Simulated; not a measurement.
Results of a calculation; reference values are marked as such.
The nuclear charge of neutral meitnerium is varied continuously with 109 electrons held in [Rn] 5f14 6d7 7s2 (a fixed model configuration). Level of theory: Dirac Kohn-Sham, LDA (Slater exchange, Perdew-Wang correlation), spin-unpolarised, spherical densities, finite nucleus; open shells fill j = l - 1/2 first; Fermi nuclear charge, rms radius 6.02 fm (estimated from 0.836 A^(1/3) + 0.57 fm) (a radial shooting solver on a logarithmic mesh with Libxc functionals). By the Hellmann-Feynman theorem dE/dZ = E(electron-nucleus)/Z, the electronic potential at the nucleus (averaged over a nucleus of fixed radius).

Z       E (hartree)  E(electron-nucleus)/Z (hartree)   HOMO  e(HOMO) (eV)  <r> HOMO (bohr)
108.75  -43654.8704                         -1095.00  6d5/2        -2.901            2.164
109     -43929.3052                         -1100.48  6d5/2        -5.095            2.087
109.25  -44205.1148                         -1106.00  6d5/2        -7.446            2.022
109.5   -44482.3074                         -1111.55  6d5/2        -9.937            1.965
109.75  -44760.8912                         -1117.13  6d5/2       -12.557            1.916
110     -45040.8747                         -1122.75  6d5/2       -15.297            1.871

The central difference of E at Z = 109 is -1100.489 hartree, to compare with the third column; the second derivative is -22 hartree.

Cost: 6 timed runs behind this took 0.33 to 0.37 s of wall time each (median 0.34 s), on one thread (processor not recorded).
